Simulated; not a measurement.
Consider the cleavage of the Si–B bond: `CNB[SiH3]` + `[OH][Al]([O][SiH3])[O][SiH3]` → `[SiH3][O][Al]([O][SiH3])[O][SiH3]` + `BNC`.

Program: an electronic-structure code. Geometries: PBE0-D4/def2-TZVP. ΔE: electronic, gas phase. CBS: MP2 limit from def2 TZ/QZ plus the TZ coupled-cluster correction, frozen cores. Functionals use def2-TZVPP. HSE06 is defined as in plane-wave codes. One conformer a species, not always the lowest.

`CNB[SiH3]`:

Cartesian coordinates in Å:
```
C 1.898 -0.836 -0.497
N 0.554 -0.302 -0.478
B -0.141 0.163 0.624
Si -2.016 0.870 0.424
H 1.911 -1.867 -0.862
H 2.299 -0.823 0.515
H 2.554 -0.240 -1.139
H 0.115 -0.285 -1.386
H 0.418 0.126 1.687
H -2.989 0.094 1.246
H -2.119 2.293 0.860
H -2.484 0.807 -0.995
```

`[OH][Al]([O][SiH3])[O][SiH3]`:

Cartesian coordinates in Å:
```
O 2.158 0.870 1.324
Al 0.824 0.240 0.511
O -0.241 1.300 -0.216
Si -1.068 2.567 -0.805
O 0.563 -1.413 0.427
Si -0.107 -2.851 0.075
H 2.801 0.314 1.760
H -2.349 2.099 -1.398
H -0.274 3.254 -1.858
H -1.370 3.538 0.280
H -0.406 -3.585 1.332
H -1.370 -2.675 -0.691
H 0.839 -3.658 -0.740
```

`[SiH3][O][Al]([O][SiH3])[O][SiH3]`:

Z-matrix (Å, degrees):
```
Si
O 1 1.624
H 1 1.487 2 109.7
H 1 1.487 2 109.7 3 -119.8
H 1 1.488 2 110.6 3 120.1
Al 2 1.669 1 167.9 3 -110.8
O 6 1.669 2 120.0 1 -179.5
O 6 1.668 2 120.0 1 0.5
Si 7 1.624 6 167.0 2 0.3
Si 8 1.624 6 168.3 2 -178.9
H 9 1.488 7 110.7 6 3.9
H 9 1.486 7 109.7 6 124.0
H 9 1.487 7 109.7 6 -116.2
H 10 1.488 8 110.6 6 8.1
H 10 1.487 8 109.7 6 -112.0
H 10 1.486 8 109.8 6 128.2
```

`BNC`:

Z-matrix (Å, degrees):
```
C
N 1 1.444
H 1 1.090 2 109.0
H 1 1.094 2 111.6 3 119.5
H 1 1.094 2 111.6 3 -119.5
B 2 1.383 1 126.9 3 0.1
H 2 1.008 1 113.9 3 -179.9
H 6 1.197 2 118.8 1 180.0
H 6 1.199 2 118.9 1 -0.0
```

CCSD(T)/CBS gives -29.0 kcal/mol.

Another level gave -30.8 kcal/mol. Which?
A. BHLYP/def2-TZVPP
B. HSE06/def2-TZVPP
C. CAM-B3LYP/def2-TZVPP
D. HF/def2-TZVPP

C. CAM-B3LYP -30.8, BHLYP -32.7, HSE06 -25.5, HF/def2-TZVPP -36.9 kcal/mol.

Largest T1 diagnostic among the species: 0.014.

From BLYP to BHLYP (50 % exact exchange), in def2-TZVPP and without D4, ΔE moves by −5.0 kcal/mol. Leaving LDA and LC-ωPBE aside and taking each functional with its dispersion term where it has one, the values, not all of them listed here, spread over 9.9 kcal/mol, from BHLYP-D4 to revPBE-D4. In def2-TZVPP, CCSD(T) changes the Hartree–Fock value by +8.0 kcal/mol (the triples alone add +1.1 kcal/mol) and MP2 changes it by +6.4 kcal/mol.

CCSD(T)/CBS has its own doubt, a few kJ/mol and more with outer-core shells, so smaller differences from it don't rank the levels.

Wall-clock times of runs on species here (9 to 16 atoms): revPBE-D4/def2-TZVPP single point (4 runs), 0.75 to 3.4 s each on 2 to 8 threads, plus one NVIDIA H100 GPU for one of the runs; PBE-D4/def2-TZVPP single point (4 runs), 0.9 to 4.5 s each on 2 to 8 threads, plus one NVIDIA H100 GPU for one of the runs; PBE0-D4/def2-TZVP relaxation (4 runs), 4.7 s to 2 min each on 2 to 8 threads, plus one NVIDIA H100 GPU for one of the runs; CCSD(T)/def2-TZVPP single point (4 runs), 10 s to 9.9 min each on 2 to 8 threads, plus one NVIDIA H100 GPU for one of the runs. They ran on various AMD EPYC and Arm Neoverse processors. The hosts and some GPUs were shared with other jobs. The program was a development build.
